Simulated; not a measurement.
Reaction (ligand exchange at the Si–O bond): `[SiH3][O][Mg][Cl]` + `CC(=N)[SiH3]` → `C/C([SiH3])=N\[SiH3]` + `[OH][Mg][Cl]`

Program: an electronic-structure code. Geometries: PBE0-D4/def2-TZVP. ΔE: electronic, gas phase. CCSD(T)/CBS is the MP2 limit (def2-TZVPP, def2-QZVPP) plus CCSD(T) − MP2 in def2-TZVPP, frozen cores. DFT in def2-TZVPP. For Mg outer-core shells are correlated without core-valence functions, which leaves a few kJ/mol of doubt a bond. Each species was taken in one conformer, which may not be the lowest.

```csv
species,r2SCAN-D4 energy (Eh)
`[SiH3][O][Mg][Cl]`,-1026.90255
`CC(=N)[SiH3]`,-424.59444
`C/C([SiH3])=N\[SiH3]`,-715.28075
`[OH][Mg][Cl]`,-736.18157
```

(1) Work out ΔE.

Largest T1 diagnostic among the species: 0.013.

Answers

(1) ΔE = (-715.28075) + (-736.18157) − (-1026.90255) − (-424.59444) = 0.03467 Eh = +91.0 kJ/mol. CCSD(T)/CBS gives +96.9 kJ/mol.

In def2-TZVPP, CCSD(T) changes the Hartree–Fock value by −11.0 kJ/mol (the triples alone add −2.1 kJ/mol) and MP2 changes it by −14.5 kJ/mol. From PBE to PBE0 (25 % exact exchange), in def2-TZVPP and without D4, ΔE moves by +4.7 kJ/mol. The D4 term adds −6.5 kJ/mol with B3LYP and −3.8 kJ/mol with PBE0; it sums over pairs of atoms, weighted by their polarisabilities, and B3LYP, whose exchange is more repulsive, gets the larger term.

B3LYP here is the variant with VWN-RPA as its local correlation; programs differ in this.

Wall-clock times of runs on species here (4 to 14 atoms): PBE0-D4/def2-TZVPP single point (4 runs), 0.65 to 5.5 s each; PBE0-D4/def2-TZVP vibrational analysis (3 runs), 8.5 s to 3.3 min each. They ran on 2 to 4 threads of Arm Neoverse V1 or Intel Xeon 6975P-C (where recorded). Some hosts were shared, and the program was a development build.
